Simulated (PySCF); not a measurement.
isobutene (C4H8), singlet, geometry from GFN2-xTB.

Input for PySCF:
```python
from pyscf import gto, scf, dft

mol = gto.Mole()
mol.atom = '''
    C    -0.00358310   -0.00726810    1.44953113
    C    -0.00031404   -0.00063701    0.12704302
    H    -0.00279626    0.90390212    2.02374365
    H    -0.00718605   -0.92415062    2.01456675
    C     0.00471228    1.26727735   -0.67219236
    H     0.00522655    2.14004904   -0.02485143
    H     0.88583506    1.30548006   -1.31233657
    H    -0.87305594    1.30972549   -1.31666310
    C    -0.00135772   -1.26047284   -0.68488177
    H    -0.00505058   -2.13969210   -0.04633590
    H    -0.87930414   -1.29223249   -1.32972503
    H     0.87958687   -1.29647792   -1.32539850
'''
mol.basis = '6-31g*'
mol.verbose = 4
mol.build()

mf = dft.RKS(mol)
mf.xc = 'bhandhlyp'
mf.kernel()
```

Problem. What dipole moment does BHANDHLYP/6-31G* in PySCF give?

Solution. 0.48 D

Problem. Estimate the total energy that BHANDHLYP/6-31G* returns for this input.

Solution. -157.1146 Eh

Problem. Give the Mulliken (on the basis functions themselves) charges in atom order at the level BHANDHLYP/6-31G*.

Solution. C1 -0.42, C2 0.18, H3 0.15, H4 0.15, C5 -0.52, H6 0.17, H7 0.16, H8 0.16, C9 -0.52, H10 0.17, H11 0.16, H12 0.16

Problem. What is the computed nuclear repulsion energy (BHANDHLYP/6-31G*)?

Solution. 120.4283 Eh

Problem. What number of basis functions does BHANDHLYP/6-31G* give?

Solution. 72

Problem. Give the HOMO energy at the level BHANDHLYP/6-31G*.

Solution. -7.81 eV
